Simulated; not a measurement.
Values are calculated unless marked as measured or tabulated.
All-electron atom: the phosphorus ion P12+ in 1s1 2s2 (not the ground configuration).

Code: a radial shooting solver on a logarithmic mesh with Libxc functionals. Model: scalar-relativistic Kohn-Sham, r2SCAN, spin-polarised, spherical densities, finite nucleus; open shells are filled with parallel spins first; meta-GGA in the generalised Kohn-Sham scheme; Fermi nuclear charge, rms radius 3.1889 fm.

Energy parts (eV):
total: -4390.995
kinetic: 4413.666
electron-nucleus: -9014.343
Hartree: 406.081
exchange-correlation: -196.399

Orbitals (lengths in bohr, moments of r in powers of bohr; <r^-3> diverges for s and p1/2):
| orbital | occ. | eigenvalue (eV) | <r^-3> |
|---|---|---|---|
| 1s up | 1 | -2827.359 | - |
| 1s down | 0 | -2640.859 | - |
| 2s up | 1 | -614.9213 | - |
| 2s down | 1 | -609.8027 | - |

The highest occupied level is 2s down at -609.80 eV. The configuration is held as typed, so some empty levels lie below it. The electron density at the nucleus is 1425 e/bohr^3 (large components only). Spin moment in Bohr magnetons: 1. The density falls to 0.001 e/bohr^3 at r = 1.16 bohr.

Time and hardware: the calculation behind this took 0.07 s of wall time on one thread (processor not recorded).
